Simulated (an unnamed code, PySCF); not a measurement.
Molecule: SbF, charge 0, multiplicity 3. 
Geometry from a B3LYP-D3(BJ)/def2-TZVP (unnamed code) optimisation:
```
Sb
F 1 1.9374
```
Charge 0, spin multiplicity 3.

Total electronic energies in hartree. Frozen core in correlated methods unless marked; unrestricted references for open shells; no spin-orbit coupling. Frozen are the shells of the preceding noble gas and the d and f shells that filled before the atom's block. In def2 rows, elements after Kr have scalar-relativistic effective core potentials. STO-3G rows are all-electron and non-relativistic. CBS marks a two-point X^-3 extrapolation of the correlation energy; Hartree-Fock from the larger set.

| level | program | energy (Eh) |
|---|---|---|
| HF/def2-TZVPP | unnamed code | -338.76844 |
| HF-D3(BJ)/def2-TZVPD | PySCF + dftd3 | -338.77648 |
| RI-HF/def2-TZVPP | unnamed code | -338.76840 |
| PBE/def2-TZVPD | unnamed code | -340.04441 |
| revPBE/def2-TZVPD | unnamed code | -340.15680 |
| B3LYP-D3(BJ)/def2-TZVPD | unnamed code + dftd3 | -340.22302 |
| PBE0-D3(BJ)/def2-TZVPD | unnamed code + dftd3 | -340.05113 |
| TPSSh-D4/def2-TZVPD | PySCF + dftd4 | -340.05461 |
| HSE06-D3(BJ)/def2-TZVPD | unnamed code + dftd3 | -340.04566 |
| LC-wPBE-D3(BJ)/def2-TZVPD | unnamed code + dftd3 | -340.11700 |
| LC-wPBE-D4/def2-TZVPD | unnamed code + dftd4 | -340.11728 |
| B2GP-PLYP-D3(BJ)/def2-TZVPD | unnamed code + dftd3 | -339.72181 |
| B2PLYP-D3(BJ)/def2-TZVPD | unnamed code + dftd3 | -339.81380 |
| MP2/def2-TZVPPD | unnamed code | -339.10415 |
| MP2/CBS(def2-TZVPP,def2-QZVPP) | unnamed code | -339.1640 |
| MP2/CBS(def2-TZVPPD,def2-QZVPPD) | unnamed code | -339.1628 |
| RI-MP2/CBS(def2-TZVPPD,def2-QZVPPD) | unnamed code | -339.1627 |
| CCSD/def2-TZVPPD | unnamed code | -339.11301 |
| CCSD(T)/STO-3G | unnamed code | -6349.41768 |
| CCSD(T)/def2-TZVPPD | unnamed code | -339.12494 |
| CCSD(T)/def2-QZVPP | unnamed code | -339.15936 |
| CCSD(T)/def2-QZVPPD | unnamed code | -339.16031 |
| CCSD(T)/CBS(def2-TZVPPD,def2-QZVPPD) | unnamed code | -339.1814 |

Totals of different functionals don't rank their quality; only differences between species are comparable.
